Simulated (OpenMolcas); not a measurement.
Cm4+ in Cs2ZrCl6

Cm4+ with its 6 nearest chloride ions at 2.552 Å, on the Zr site of Cs2ZrCl6 (a = 10.407 Å, distance in the model lattice 2.446 Å). The rest of the host is ab initio model potentials to 7.6 Å and point charges beyond; the distance is set by hand and nothing relaxes. Ligand basis ANO-RCC-VDZP.
```
Cm    0.0000    0.0000    0.0000
Cl    2.5520    0.0000    0.0000
Cl    0.0000    2.5520    0.0000
Cl   -2.5520    0.0000    0.0000
Cl    0.0000   -2.5520    0.0000
Cl    0.0000    0.0000    2.5520
Cl    0.0000    0.0000   -2.5520
```

```json
{"Program": "OpenMolcas 26.06", "Method": "CASSCF", "Basis": "ANO-RCC-VDZP [8s7p5d3f1g]", "Scalar Hamiltonian": "DKH2, point nucleus", "Active space": "6 electrons in 7 orbitals (5f)", "State averaging": "2S+1 = 7 even, 7 roots; 2S+1 = 5 even, 105 roots kept (CI in the orbitals of an earlier block, 88 in the spin-orbit step); 2S+1 = 3 even, 139 roots kept (CI in the orbitals of an earlier block, 73 in the spin-orbit step); 2S+1 = 1 even, 39 roots kept (CI in the orbitals of an earlier block, 0 in the spin-orbit step)", "Spin-orbit coupling": "state interaction with AMFI integrals over the reference wave functions"}
```

The lowest spin-free states (labels of O, the rotations of Oh), above the lowest:

```
State  Degeneracy  E (cm-1)  Free-ion L (%)
  7T1           3       0.0         F (100)
  7T2           3      2362         F (100)
  7A2           1      3049         F (100)
  5T2           3     19684          D (92)
   5E           2     20472          D (73)
  5T2           3     21153          L (93)
   5E           2     21475          L (71)
  5T1           3     21646          L (88)
  5T2           3     22391          L (76)
  5A1           1     23154          G (87)
  5T1           3     23175          G (72)
   5E           2     23256          G (70)
   5E           2     24355          L (80)
  5T1           3     24381          L (83)
  5A1           1     24457          L (87)
  5T2           3     25016          G (71)
  5T1           3     25722          H (98)
  5T2           3     26621          H (94)
   5E           2     27947          H (94)
  5T1           3     28175          H (93)
```

The lowest levels with spin-orbit coupling:

```tsv
E (cm-1)	Degeneracy	Label	2S+1	J	|mJ| (%)
0.0	1	A1	7 (57 %)	0.39	0 (98)
2478	3	T1	7 (69 %)	1.16	1 (66)
5295	2	E	7 (83 %)	2.13	2 (50)
5920	3	T2	7 (83 %)	2.17	1 (64)
8414	3	T2	7 (88 %)	3.14	1 (38)
8593	1	A2	7 (90 %)	3.19	2 (98)
8596	3	T1	7 (89 %)	3.15	3 (41)
10408	3	T2	7 (89 %)	4.00	3 (52)
11290	3	T1	7 (88 %)	4.18	1 (50)
11310	1	A1	7 (88 %)	4.11	0 (56)
11395	2	E	7 (89 %)	4.22	2 (47)
12693	3	T2	7 (85 %)	5.17	5 (32)
12857	3	T1	7 (85 %)	4.88	3 (53)
13030	2	E	7 (86 %)	4.98	2 (48)
14016	3	T1	7 (86 %)	5.03	1 (33)
14611	1	A2	7 (75 %)	5.87	2 (69)
14749	3	T2	7 (79 %)	5.84	1 (46)
14828	2	E	7 (81 %)	5.81	0 (39)
15626	3	T2	7 (78 %)	5.88	5 (40)
15740	3	T1	7 (78 %)	5.94	3 (30)
```

Powder χT (cm3 K/mol): 0.00144 at 2 K, 0.0072 at 10 K, 0.036 at 50 K, 0.072 at 100 K, 0.144 at 200 K, 0.216 at 300 K. The effective moment at 300 K is 2.828 √(χT) = 1.31 μB.

Hund's rules give f6 a J = 0 ground level with no moment of its own; the computed χT of 0.216 cm3 K/mol at 300 K comes from higher levels.

Metal share of the active 5f orbitals (Löwdin): 96, 96, 96, 99, 99, 99, 100 %; Mulliken charge of the metal 1.74.

High states are left out of the spin-orbit mixing, so the order of close 5f levels may be wrong. Without dynamic correlation the ligand-field splitting of an f shell can come out too small, at times by half. The first state left out of the spin-orbit step lies near 39000 cm-1 above the lowest spin-free state of the reference (among the parities and spins computed), and the lists stop at four fifths of that energy or lower. No measured value stands beside these numbers; the geometry was set by hand and not optimised.

The RASSCF and RASSI steps took 2.5 min on 1 thread of Arm Neoverse V2 (shared host); the integral step is not counted.
